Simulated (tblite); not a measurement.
Parent: `[CH3:1][C:2]1([F:3])[CH:4]=[CH:5][CH:6]=[CH:7]1`, C6H7F.

The geometries are computed with GFN2-xTB (gas phase). One conformer each, not checked by frequencies here.

```json
{"coordinate of the parent": "C1–C2", "value": "1.530 Å"}
{"coordinate of the parent": "C2–F3", "value": "1.388 Å"}
{"coordinate of the parent": "C2–C4", "value": "1.509 Å"}
{"coordinate of the parent": "C4=C5", "value": "1.334 Å"}
{"coordinate of the parent": "C5–C6", "value": "1.460 Å"}
{"coordinate of the parent": "C6=C7", "value": "1.334 Å"}
{"coordinate of the parent": "C2–C7", "value": "1.509 Å"}
{"coordinate of the parent": "C1–C2–F3", "value": "107.8°"}
{"coordinate of the parent": "C1–C2–C4", "value": "111.4°"}
{"coordinate of the parent": "C1–C2–C7", "value": "111.4°"}
{"coordinate of the parent": "F3–C2–C4", "value": "111.9°"}
{"coordinate of the parent": "F3–C2–C7", "value": "111.9°"}
{"coordinate of the parent": "C4–C2–C7", "value": "102.4°"}
{"coordinate of the parent": "C2–C4–C5", "value": "109.2°"}
{"coordinate of the parent": "C4–C5–C6", "value": "109.5°"}
{"coordinate of the parent": "C5–C6–C7", "value": "109.6°"}
{"coordinate of the parent": "C2–C7–C6", "value": "109.2°"}
```

Q: How does the shared frame change in `[CH3:1][O:2][CH2:3][C:4]1=[CH:5][CH:6]=[CH:7][C@:8]1([CH3:9])[F:10]` with C1–O2–C3–C4 76°, O2–C3–C4–C5 14°, C8H11FO? Atoms pair as C1 = C9, C2 = C8, F3 = F10, C4 = C4, C5 = C5, C6 = C6, C7 = C7 (parent first).

A: 
```json
{"parent": "C1–C2", "relative": "C9–C8", "value in the relative": "1.529 Å", "change": "-0.001"}
{"parent": "C2–F3", "relative": "C8–F10", "value in the relative": "1.389 Å", "change": "+0.001"}
{"parent": "C2–C4", "relative": "C8–C4", "value in the relative": "1.519 Å", "change": "+0.010"}
{"parent": "C4=C5", "relative": "C4=C5", "value in the relative": "1.339 Å", "change": "+0.005"}
{"parent": "C5–C6", "relative": "C5–C6", "value in the relative": "1.458 Å", "change": "-0.002"}
{"parent": "C6=C7", "relative": "C6=C7", "value in the relative": "1.334 Å", "change": "0.000"}
{"parent": "C2–C7", "relative": "C8–C7", "value in the relative": "1.509 Å", "change": "0.000"}
{"parent": "C1–C2–F3", "relative": "C9–C8–F10", "value in the relative": "107.7°", "change": "-0.1"}
{"parent": "C1–C2–C4", "relative": "C9–C8–C4", "value in the relative": "112.0°", "change": "+0.6"}
{"parent": "C1–C2–C7", "relative": "C9–C8–C7", "value in the relative": "111.4°", "change": "0.0"}
{"parent": "F3–C2–C4", "relative": "F10–C8–C4", "value in the relative": "111.2°", "change": "-0.7"}
{"parent": "F3–C2–C7", "relative": "F10–C8–C7", "value in the relative": "112.1°", "change": "+0.2"}
{"parent": "C4–C2–C7", "relative": "C4–C8–C7", "value in the relative": "102.5°", "change": "+0.1"}
{"parent": "C2–C4–C5", "relative": "C8–C4–C5", "value in the relative": "108.7°", "change": "-0.5"}
{"parent": "C4–C5–C6", "relative": "C4–C5–C6", "value in the relative": "109.7°", "change": "+0.2"}
{"parent": "C5–C6–C7", "relative": "C5–C6–C7", "value in the relative": "109.8°", "change": "+0.2"}
{"parent": "C2–C7–C6", "relative": "C8–C7–C6", "value in the relative": "109.1°", "change": "-0.1"}
```

Of the parent's bonds, C2–C4 changes most (+0.010 Å). Bonds of the relative outside the shared frame: C1–O2 1.408, O2–C3 1.407, C3–C4 1.495 Å. Point group Cs → C1.

Q: How does the shared frame change in `[CH3:1][CH:2]([CH3:3])[C:4]1=[CH:5][CH:6]=[CH:7][C@:8]1([CH3:9])[F:10]` with C1–C2–C4–C5 93°, C9H13F? Atoms pair as C1 = C9, C2 = C8, F3 = F10, C4 = C4, C5 = C5, C6 = C6, C7 = C7 (parent first).

A: 
```csv
parent,relative,value in the relative,change
C1–C2,C9–C8,1.530 Å,0.000
C2–F3,C8–F10,1.389 Å,+0.001
C2–C4,C8–C4,1.521 Å,+0.012
C4=C5,C4=C5,1.340 Å,+0.006
C5–C6,C5–C6,1.456 Å,-0.004
C6=C7,C6=C7,1.334 Å,0.000
C2–C7,C8–C7,1.508 Å,-0.001
C1–C2–F3,C9–C8–F10,107.6°,-0.2
C1–C2–C4,C9–C8–C4,111.6°,+0.2
C1–C2–C7,C9–C8–C7,110.4°,-1.0
F3–C2–C4,F10–C8–C4,112.3°,+0.4
F3–C2–C7,F10–C8–C7,112.1°,+0.2
C4–C2–C7,C4–C8–C7,102.8°,+0.4
C2–C4–C5,C8–C4–C5,108.0°,-1.2
C4–C5–C6,C4–C5–C6,110.2°,+0.7
C5–C6–C7,C5–C6–C7,109.7°,+0.1
C2–C7–C6,C8–C7–C6,108.9°,-0.3
```

Of the parent's bonds, C2–C4 changes most (+0.012 Å). Bonds of the relative outside the shared frame: C1–C2 1.534, C2–C3 1.528, C2–C4 1.494 Å. Point group Cs → C1.

Q: How does the shared frame change in `[CH3:1][C@@:2]1([F:3])[CH:4]=[CH:5][CH:6]=[C:7]1[CH:8]([F:9])[F:10]` with C6–C7–C8–F9 -12°, C7H7F3? Atoms pair as C1 = C1, C2 = C2, F3 = F3, C4 = C4, C5 = C5, C6 = C6, C7 = C7 (parent first).

A: 
| parent | relative | value in the relative | change |
| --- | --- | --- | --- |
| C1–C2 | C1–C2 | 1.530 Å | 0.000 |
| C2–F3 | C2–F3 | 1.387 Å | -0.001 |
| C2–C4 | C2–C4 | 1.509 Å | 0.000 |
| C4=C5 | C4=C5 | 1.335 Å | +0.001 |
| C5–C6 | C5–C6 | 1.457 Å | -0.003 |
| C6=C7 | C6=C7 | 1.339 Å | +0.005 |
| C2–C7 | C2–C7 | 1.516 Å | +0.007 |
| C1–C2–F3 | C1–C2–F3 | 108.1° | +0.3 |
| C1–C2–C4 | C1–C2–C4 | 111.2° | -0.2 |
| C1–C2–C7 | C1–C2–C7 | 112.3° | +0.9 |
| F3–C2–C4 | F3–C2–C4 | 112.4° | +0.5 |
| F3–C2–C7 | F3–C2–C7 | 111.0° | -0.9 |
| C4–C2–C7 | C4–C2–C7 | 102.0° | -0.4 |
| C2–C4–C5 | C2–C4–C5 | 109.5° | +0.3 |
| C4–C5–C6 | C4–C5–C6 | 109.7° | +0.2 |
| C5–C6–C7 | C5–C6–C7 | 109.3° | -0.3 |
| C2–C7–C6 | C2–C7–C6 | 109.3° | +0.1 |

Of the parent's bonds, C2–C7 changes most (+0.007 Å). Bonds of the relative outside the shared frame: C7–C8 1.489, C8–F9 1.353, C8–F10 1.365 Å. Point group Cs → C1.

Q: How does the shared frame change in `[CH3:1][C:2]1=[CH:3][CH:4]=[CH:5][C@:6]1([CH3:7])[F:8]`, C7H9F? Atoms pair as C1 = C7, C2 = C6, F3 = F8, C4 = C2, C5 = C3, C6 = C4, C7 = C5 (parent first).

A: 
| parent | relative | value in the relative | change |
| --- | --- | --- | --- |
| C1–C2 | C7–C6 | 1.529 Å | -0.001 |
| C2–F3 | C6–F8 | 1.390 Å | +0.002 |
| C2–C4 | C6–C2 | 1.520 Å | +0.011 |
| C4=C5 | C2=C3 | 1.338 Å | +0.004 |
| C5–C6 | C3–C4 | 1.457 Å | -0.003 |
| C6=C7 | C4=C5 | 1.334 Å | 0.000 |
| C2–C7 | C6–C5 | 1.509 Å | 0.000 |
| C1–C2–F3 | C7–C6–F8 | 107.8° | 0.0 |
| C1–C2–C4 | C7–C6–C2 | 111.7° | +0.3 |
| C1–C2–C7 | C7–C6–C5 | 111.4° | 0.0 |
| F3–C2–C4 | F8–C6–C2 | 111.4° | -0.5 |
| F3–C2–C7 | F8–C6–C5 | 111.9° | 0.0 |
| C4–C2–C7 | C2–C6–C5 | 102.7° | +0.3 |
| C2–C4–C5 | C6–C2–C3 | 108.3° | -0.9 |
| C4–C5–C6 | C2–C3–C4 | 110.0° | +0.5 |
| C5–C6–C7 | C3–C4–C5 | 109.7° | +0.1 |
| C2–C7–C6 | C6–C5–C4 | 109.0° | -0.2 |

Of the parent's bonds, C2–C4 changes most (+0.011 Å). Bonds of the relative outside the shared frame: C1–C2 1.483 Å. Point group Cs → C1.

Q: How does the shared frame change in `[CH3:1][C@@:2]1([F:3])[CH:4]=[CH:5][CH:6]=[C:7]1[CH:8]1[CH2:9][CH2:10]1` with C6–C7–C8–C9 -25°, C9H11F? Atoms pair as C1 = C1, C2 = C2, F3 = F3, C4 = C4, C5 = C5, C6 = C6, C7 = C7 (parent first).

A: 
```csv
parent,relative,value in the relative,change
C1–C2,C1–C2,1.530 Å,0.000
C2–F3,C2–F3,1.388 Å,0.000
C2–C4,C2–C4,1.507 Å,-0.002
C4=C5,C4=C5,1.335 Å,+0.001
C5–C6,C5–C6,1.454 Å,-0.006
C6=C7,C6=C7,1.343 Å,+0.009
C2–C7,C2–C7,1.520 Å,+0.011
C1–C2–F3,C1–C2–F3,107.7°,-0.1
C1–C2–C4,C1–C2–C4,111.0°,-0.4
C1–C2–C7,C1–C2–C7,110.9°,-0.5
F3–C2–C4,F3–C2–C4,112.5°,+0.6
F3–C2–C7,F3–C2–C7,111.9°,0.0
C4–C2–C7,C4–C2–C7,102.8°,+0.4
C2–C4–C5,C2–C4–C5,108.9°,-0.3
C4–C5–C6,C4–C5–C6,109.9°,+0.4
C5–C6–C7,C5–C6–C7,109.9°,+0.3
C2–C7–C6,C2–C7–C6,108.1°,-1.1
```

Of the parent's bonds, C2–C7 changes most (+0.011 Å). Bonds of the relative outside the shared frame: C7–C8 1.462, C8–C9 1.507, C9–C10 1.490, C8–C10 1.512 Å. Point group Cs → C1.

Timing: 6 timed runs behind this (GFN2-xTB geometry optimisation; inputs of 14 to 23 atoms) took 0.16 to 1.1 s of wall time each (median 0.54 s), on one thread of Arm Neoverse V1 or Arm Neoverse V2. The hosts were shared, so the times are rough.
